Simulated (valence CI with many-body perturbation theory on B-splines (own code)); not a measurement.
## Rg CVII: electric-dipole lines

Computed by configuration interaction combined with many-body perturbation theory (CI+MBPT): three valence electrons over a frozen Dirac-Fock core [He], a basis of 11 s, 11 p, 9 d, 7 f, 5 g, 2 h, 1 i functions for each j, with the one-electron correlation potential Σ1, the two-electron term Σ2, the three-electron term Σ3, Breit, model QED; selected CI, second order for the rest (own B-spline code, finite nucleus).

The last digits are not significant, and no measured levels were compared; by estimate large intervals hold to a few tenths of a per cent, small ones and those within an open d or f shell to about a per cent. The start configuration was taken from a lighter ion of the sequence.

Lines 51 to 100 of 289 in falling wavelength, among levels below 43371 eV, chosen from the strongest by gf and those to the six lowest levels. Wavelengths and rates use the calculated energies. Electric multipoles are in the length gauge, E1 and E2 with the static RPA response of the core. Weak lines are less certain than strong ones. Lines between different terms over intervals too small for the method are left out, as are lines whose strength nearly cancels. The highest levels of a list are the least certain.

Levels are named by their leading jj configuration (3d3/2^4 stands for four electrons in 3d with j = 3/2), which in mixed levels can hold well under half, so a name can repeat and another be missing. Letters in brackets count levels of one name in rising energy.

```tsv
λ vac (Å)	Upper	Lower	A (s⁻¹)	S (a.u.) with core polarisation	S without
3.837	(2s 2p1/2 3d3/2) J=1/2	(2s 2p1/2 3p1/2) J=1/2 [b]	6.82e+13	3.81e-03	3.81e-03
3.757	(2s 2p1/2 3p3/2) J=3/2 [b]	(2s 2p1/2 3s) J=1/2 [b]	6.64e+13	6.95e-03	6.95e-03
3.752	(2s^2 3d3/2) J=3/2	(2s^2 3p1/2) J=1/2	8.86e+13	9.24e-03	9.24e-03
3.751	(2s 2p1/2 3p3/2) J=1/2	(2s 2p1/2 3s) J=1/2 [b]	9.76e+13	5.09e-03	5.09e-03
3.750	(2p1/2^2 3d3/2) J=3/2	(2p1/2^2 3p1/2) J=1/2	9.43e+13	9.82e-03	9.82e-03
3.733	(2s 2p1/2 3d3/2) J=3/2 [a]	(2s 2p1/2 3p1/2) J=1/2 [a]	8.96e+13	9.20e-03	9.20e-03
3.727	(2s 2p1/2 3d3/2) J=5/2	(2s 2p1/2 3p1/2) J=3/2	9.49e+13	1.46e-02	1.46e-02
3.713	(2p1/2^2 3p3/2) J=3/2	(2p1/2^2 3s) J=1/2	1.32e+14	1.33e-02	1.33e-02
3.704	(2s 2p1/2 3d3/2) J=3/2 [b]	(2s 2p1/2 3p1/2) J=3/2	4.12e+13	4.13e-03	4.13e-03
3.685	(2s 2p1/2 3p3/2) J=3/2 [a]	(2s 2p1/2 3s) J=1/2 [a]	1.22e+14	1.20e-02	1.20e-02
3.683	(2s^2 3p3/2) J=3/2	(2s^2 3s) J=1/2	1.36e+14	1.34e-02	1.34e-02
3.682	(2s 2p1/2 3p3/2) J=5/2	(2s 2p1/2 3s) J=3/2	1.36e+14	2.02e-02	2.02e-02
3.668	(2s 2p1/2 3p3/2) J=3/2 [b]	(2s 2p1/2 3s) J=3/2	6.13e+13	5.97e-03	5.97e-03
1.855	(2p1/2^2 4p1/2) J=1/2	(2p1/2^2 3d3/2) J=3/2	2.18e+14	1.37e-03	1.37e-03
1.854	(2s 2p1/2 4p1/2) J=1/2 [a]	(2s 2p1/2 3d3/2) J=3/2 [a]	2.11e+14	1.33e-03	1.33e-03
1.854	(2s 2p1/2 4p1/2) J=3/2	(2s 2p1/2 3d3/2) J=5/2	1.63e+14	2.05e-03	2.05e-03
1.853	(2s^2 4p1/2) J=1/2	(2s^2 3d3/2) J=3/2	2.15e+14	1.35e-03	1.35e-03
1.849	(2s 2p1/2 4s) J=3/2	(2s 2p1/2 3p3/2) J=3/2 [b]	1.24e+14	1.54e-03	1.54e-03
1.847	(2p1/2^2 4s) J=1/2	(2p1/2^2 3p3/2) J=3/2	5.63e+14	3.50e-03	3.50e-03
1.846	(2s 2p1/2 4s) J=1/2 [a]	(2s 2p1/2 3p3/2) J=3/2 [a]	5.55e+14	3.45e-03	3.45e-03
1.845	(2s 2p1/2 4s) J=1/2 [b]	(2s 2p1/2 3p3/2) J=1/2	2.40e+14	1.49e-03	1.49e-03
1.845	(2s 2p1/2 4s) J=3/2	(2s 2p1/2 3p3/2) J=5/2	4.28e+14	5.31e-03	5.31e-03
1.844	(2s^2 4s) J=1/2	(2s^2 3p3/2) J=3/2	5.72e+14	3.54e-03	3.54e-03
1.844	(2s 2p1/2 4s) J=1/2 [b]	(2s 2p1/2 3p3/2) J=3/2 [b]	3.19e+14	1.97e-03	1.97e-03
1.685	(2s 2p1/2 4p3/2) J=5/2	(2s 2p1/2 3d5/2) J=7/2	5.74e+13	8.13e-04	8.13e-04
1.618	(2s 2p1/2 4f5/2) J=3/2	(2s 2p1/2 3d5/2) J=3/2	9.25e+13	7.74e-04	7.74e-04
1.617	(2p1/2^2 4f5/2) J=5/2	(2p1/2^2 3d5/2) J=5/2	1.17e+14	1.46e-03	1.46e-03
1.617	(2s 2p1/2 4f5/2) J=5/2 [b]	(2s 2p1/2 3d5/2) J=5/2 [b]	8.07e+13	1.01e-03	1.01e-03
1.615	(2s 2p1/2 4f5/2) J=5/2 [a]	(2s 2p1/2 3d5/2) J=5/2 [a]	1.09e+14	1.36e-03	1.36e-03
1.614	(2s^2 4f5/2) J=5/2	(2s^2 3d5/2) J=5/2	1.14e+14	1.42e-03	1.42e-03
1.614	(2s 2p1/2 4f5/2) J=7/2	(2s 2p1/2 3d5/2) J=7/2	1.07e+14	1.78e-03	1.78e-03
1.598	(2s 2p1/2 4f7/2) J=7/2 [a]	(2s 2p1/2 3d5/2) J=5/2 [b]	9.77e+13	1.57e-03	1.57e-03
1.591	(2s 2p1/2 4f7/2) J=5/2	(2s 2p1/2 3d5/2) J=3/2	1.58e+15	1.89e-02	1.89e-02
1.590	(2p1/2^2 4f7/2) J=7/2	(2p1/2^2 3d5/2) J=5/2	1.79e+15	2.85e-02	2.85e-02
1.590	(2s 2p1/2 4f7/2) J=7/2 [b]	(2s 2p1/2 3d5/2) J=5/2 [b]	1.55e+15	2.47e-02	2.47e-02
1.590	(2s 2p1/2 4f7/2) J=5/2	(2s 2p1/2 3d5/2) J=5/2 [b]	1.83e+14	2.18e-03	2.18e-03
1.588	(2s 2p1/2 4f7/2) J=7/2 [a]	(2s 2p1/2 3d5/2) J=5/2 [a]	1.69e+15	2.67e-02	2.68e-02
1.587	(2s^2 4f7/2) J=7/2	(2s^2 3d5/2) J=5/2	1.78e+15	2.81e-02	2.81e-02
1.587	(2s 2p1/2 4f7/2) J=9/2	(2s 2p1/2 3d5/2) J=7/2	1.79e+15	3.52e-02	3.52e-02
1.586	(2s 2p1/2 4f7/2) J=7/2 [b]	(2s 2p1/2 3d5/2) J=7/2	1.48e+14	2.33e-03	2.33e-03
1.580	(2s 2p1/2 4f7/2) J=7/2 [b]	(2s 2p1/2 3d5/2) J=5/2 [a]	8.85e+13	1.38e-03	1.38e-03
1.528	(2p1/2^2 4d3/2) J=3/2	(2p1/2^2 3p3/2) J=3/2	1.68e+14	1.18e-03	1.18e-03
1.526	(2s 2p1/2 4d3/2) J=3/2 [a]	(2s 2p1/2 3p3/2) J=3/2 [a]	1.52e+14	1.07e-03	1.07e-03
1.524	(2s 2p1/2 4d3/2) J=5/2	(2s 2p1/2 3p3/2) J=5/2	1.10e+14	1.16e-03	1.16e-03
1.523	(2s^2 4d3/2) J=3/2	(2s^2 3p3/2) J=3/2	1.63e+14	1.14e-03	1.14e-03
1.494	(2s 2p1/2 4f5/2) J=5/2 [a]	(2s 2p1/2 3d3/2) J=3/2 [b]	1.39e+14	1.38e-03	1.38e-03
1.488	(2s 2p1/2 4f5/2) J=3/2	(2s 2p1/2 3d3/2) J=1/2	1.36e+15	8.86e-03	8.86e-03
1.487	(2s 2p1/2 4f5/2) J=5/2 [b]	(2s 2p1/2 3d3/2) J=3/2 [b]	1.39e+15	1.36e-02	1.36e-02
1.487	(2s 2p1/2 4f5/2) J=3/2	(2s 2p1/2 3d3/2) J=3/2 [b]	4.15e+14	2.69e-03	2.69e-03
1.487	(2p1/2^2 4f5/2) J=5/2	(2p1/2^2 3d3/2) J=3/2	1.82e+15	1.77e-02	1.77e-02
```

Time and hardware: the calculation behind this took 1.9 min (wall time) on one thread of Arm Neoverse V1. The host was shared with other jobs.
